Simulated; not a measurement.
Geometry (Å), basis def2-TZVPPD:
```xyz
2

Sr     0.00000     0.00000    -0.38660
F      0.00000     0.00000     1.63232
```

Output of a run of the program:

```
WARN dft: RAYON_NUM_THREADS=1 ignored (pool sized by the plan → 1); use --threads N
Functional definition: HF
integrals: 0.09 GiB planned
514 factors; integrals over basis functions are off by at most 1.6e-3 eV
mean field: 0.14 GiB planned
mean field evaluation 1: about -3532.0352 eV, gradient 2.8e1 eV
mean field evaluation 2: about -3532.0443 eV, gradient 2.8e1 eV
mean field evaluation 4: about -3534.9042 eV, gradient 1.5e0 eV
mean field evaluation 8: about -3534.9631 eV, gradient 1.4e-1 eV
mean field evaluation 16: about -3533.4144 eV, gradient 2.4e1 eV
mean field evaluation 32: about -3534.9638 eV, gradient 2.6e-6 eV
mean field evaluation 64: about -3532.4359 eV, gradient 5.0e-2 eV
mean field evaluation 96: about -3531.6866 eV, gradient 2.3e1 eV
mean field evaluation 128: about -3532.4078 eV, gradient 8.4e-1 eV
mean field -3534.96378065 eV, -129.9075228545 hartree, gradient 2.6e-6 eV, S^2 0.750385; 6 other end points of the search recorded, 0 dependent functions left out
determinant -3534.96378065 eV, -129.9075228545 hartree, with singles and doubles -3542.45342078 eV, -130.1827620526 hartree
determinant -3533.24045105 eV, -129.8441916597 hartree, with singles and doubles -3540.72080928 eV, -130.1190897543 hartree
determinant -3532.87057747 eV, -129.8305990563 hartree, with singles and doubles -3540.39685329 eV, -130.1071845912 hartree
determinant -3532.43596173 eV, -129.8146272227 hartree, with singles and doubles -3539.94608393 eV, -130.0906191230 hartree
5 core orbitals not correlated, not the lowest: weight in the atoms' cores, before any rotation towards them, 0.904 or more for the frozen orbitals, at most 0.080 for the correlated occupied ones
reference -3534.96378065 eV, -129.9075228545 hartree; 5, 4 occupied and 70, 71 virtual orbitals, 514 factors
second order -7.61316640 eV of doubles, -0.00000000 eV of singles
coupled cluster: 0.26 GiB planned
cycle   1  -7.49773082 eV  change   -7.3e-1 eV  update   2.5e-2
cycle   2  -7.52161400 eV  change   -2.4e-2 eV  update   8.6e-3
cycle   3  -7.52139378 eV  change    2.2e-4 eV  update   5.4e-3
cycle   4  -7.52269759 eV  change   -1.3e-3 eV  update   2.1e-3
cycle   5  -7.52250487 eV  change    1.9e-4 eV  update   9.3e-4
cycle   6  -7.52250793 eV  change   -3.1e-6 eV  update   4.1e-4
cycle   7  -7.52269305 eV  change   -1.9e-4 eV  update   1.7e-4
cycle   8  -7.52268253 eV  change    1.1e-5 eV  update   4.7e-5
cycle   9  -7.52265417 eV  change    2.8e-5 eV  update   1.8e-5
cycle  10  -7.52265086 eV  change    3.3e-6 eV  update   5.7e-6
perturbative correction -0.22740210 eV, -0.0083568729 hartree
Total energy: -3542.71383361 eV, -130.1923320474 hartree
```

Problem. Write an input that produces this run.

Solution. This is not unique; one that fits is 
```yaml
crystal:
  periodic: [false, false, false]
  atoms:
    - {symbol: Sr, position_ang: [-0.00000000, -0.00000000, -0.38660307]}
    - {symbol: F, position_ang: [0.00000000, 0.00000000, 1.63232406]}
basis:
  gaussian:
    orbitals: def2-TZVPPD.json
magnetization: {spin_polarized: true, initial_magnetization: 1}
correlation: {method: ccsd_t, electrons: outside_noble_gas}
``` A basis named .json is the Basis Set Exchange file of that set.

Keys are those of the program.
